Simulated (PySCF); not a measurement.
Cards and structures have been mixed up. Pair them.

Structures:
1. `C/C=N/O`
2. `C(/[SiH3])(=P/[H])F`
3. `O=CO[C@H]1C=C(Cl)C1`
4. `O=C1CO[C@H](CCl)C1`

Card P (geometry GFN2-xTB):
- Rotational constants A, B, C: 47.981, 4.215, 3.970 GHz
- Static isotropic polarisability (CAM-B3LYP/def2-SVPD): 40.6 au
- Strongest line among the 8 lowest singlet transitions (TDDFT CAM-B3LYP/def2-SVPD): S3 at 7.04 eV (176 nm, f = 0.200)
- Lowest triplet excitation (Tamm–Dancoff) (TDA CAM-B3LYP/def2-SVPD): 4.45 eV
- Point group: Cs

Card Q (geometry GFN2-xTB):
* Rotational constants A, B, C: 8.075, 0.696, 0.685 GHz
* Static isotropic polarisability (CAM-B3LYP/def2-SVPD): 78.4 au
* Strongest line among the 8 lowest singlet transitions (TDDFT CAM-B3LYP/def2-SVPD): S2 at 6.64 eV (187 nm, f = 0.306)
* Isotropic shieldings of nuclei other than C and H, by class (GIAO PBE0/pcSseg-1): -100 (1 O), 107 (1 O), 707 (1 Cl) ppm
* Lowest triplet excitation (Tamm–Dancoff) (TDA CAM-B3LYP/def2-SVPD): 4.16 eV
* 13C chemical shifts (computed TMS as zero) by class (GIAO PBE0/pcSseg-1): 164.5 (1 C), 150.7 (1 C), 140.8 (1 C), 63.6 (1 C), 49.0 (1 C) ppm

Card R (geometry GFN2-xTB):
- Rotational constants A, B, C: 6.922, 2.876, 2.081 GHz
- Static isotropic polarisability (CAM-B3LYP/def2-SVPD): 67.5 au
- Lowest triplet excitation (Tamm–Dancoff) (TDA CAM-B3LYP/def2-SVPD): 2.58 eV
- Isotropic shieldings of nuclei other than C and H, by class (GIAO PBE0/pcSseg-1): 168 (1 F), 419 (1 Si), 96 (1 P) ppm
- HOMO energy (CAM-B3LYP/def2-SVPD): -8.77 eV
- 13C chemical shifts (computed TMS as zero) by class (GIAO PBE0/pcSseg-1): 263.0 (1 C) ppm

Card S (geometry GFN2-xTB):
* Rotational constants A, B, C: 2.449, 1.523, 1.243 GHz
* Static isotropic polarisability (PBE0/def2-SVPD): 75.3 au
* Dipole moment (PBE0/def2-SVPD): 3.44 D
* HOMO energy (PBE0/def2-SVPD): -7.44 eV
* 13C chemical shifts (computed TMS as zero) by class (GIAO PBE0/pcSseg-1): 218.6 (1 C), 79.7 (1 C), 75.3 (1 C), 60.0 (1 C), 41.5 (1 C) ppm

Species are written as SMILES; each is one conformer at its optimised geometry, gas phase, non-relativistic unless stated. Electronic properties by PySCF. NMR classes are plain means over equivalent atoms (diastereotopic ones count apart unless rotation or inversion swaps them), as if these changed places fast.

Which card belongs to which structure?

P = 1, Q = 3, R = 2, S = 4. What ties each card to its structure:
- 1 (card P), C2H5NO, monoisotopic mass 59.0 u, 4 heavy atoms: point group Cs; an asymmetric top with C = 3.970 GHz, the highest such constant on the cards; polarisability 40.6 au for 32 electrons.
- 2 (card R), CH4FPSi, monoisotopic mass 94.0 u, 4 heavy atoms: 1 C in 1 class; an asymmetric top with C = 2.081 GHz; polarisability 67.5 au for 48 electrons.
- 3 (card Q), C5H5ClO2, monoisotopic mass 132.0 u, 8 heavy atoms: 5 C in 5 classes; the least shielded carbon (164.5 ppm) is an ester carbonyl carbon; a nearly prolate symmetric top with C = 0.685 GHz, the lowest such constant on the cards; polarisability 78.4 au for 68 electrons.
- 4 (card S), C5H7ClO2, monoisotopic mass 134.0 u, 8 heavy atoms: 5 C in 5 classes; the least shielded carbon (218.6 ppm) is a ketone carbonyl carbon; an asymmetric top with C = 1.243 GHz; polarisability 75.3 au for 70 electrons; dipole 3.44 D.

Wall-clock times: TDDFT CAM-B3LYP/def2-SVPD (3 runs, 8 to 13 atoms), 7 to 80 s each; PBE0/pcSseg-1 NMR shielding (3 runs, 8 to 15 atoms), 19 to 37 s each; TDDFT PBE0/def2-SVPD (15 atoms), 51 s. They ran on one thread of Arm Neoverse V1 or Arm Neoverse V2 (where recorded). The times give a sense of scale, and aren't a controlled comparison. Some hosts were shared, so the times are rough.
